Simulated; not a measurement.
Calculated with an electronic-structure code (gas phase, PBE0-D4/def2-TZVP geometries, no zero-point term in ΔE). CCSD(T)/CBS is the MP2 limit (def2-TZVPP, def2-QZVPP) plus CCSD(T) − MP2 in def2-TZVPP, frozen cores. Functionals use def2-TZVPP.

Reaction (formal exchange of groups at the Al–N bond): `CC(=S)[NH][AlH2]` + `CC[SiH3]` → `[AlH2][CH2][SiH3]` + `CNC(C)=S`

```
             level  ΔE (kcal/mol)
            PBE-D4           21.1
SCS-MP2/def2-TZVPP           24.2
```

What does CCSD(T)/CBS give? (Estimate.)

The program gave: +23.4 kcal/mol. The listed levels differ from it by -2.3, 0.8 kcal/mol.

Largest T1 diagnostic among the species: 0.017.

CCSD(T)/CBS has its own doubt, a few kJ/mol and more with outer-core shells, so smaller differences from it don't rank the levels.

Wall times of runs on species here: CCSD(T)/def2-TZVPP single point (4 runs), 18 s to 3.3 min each. They ran on 2 to 4 threads of Arm Neoverse V1 or Intel Xeon 6975P-C (where recorded). Some shared hosts; development build.
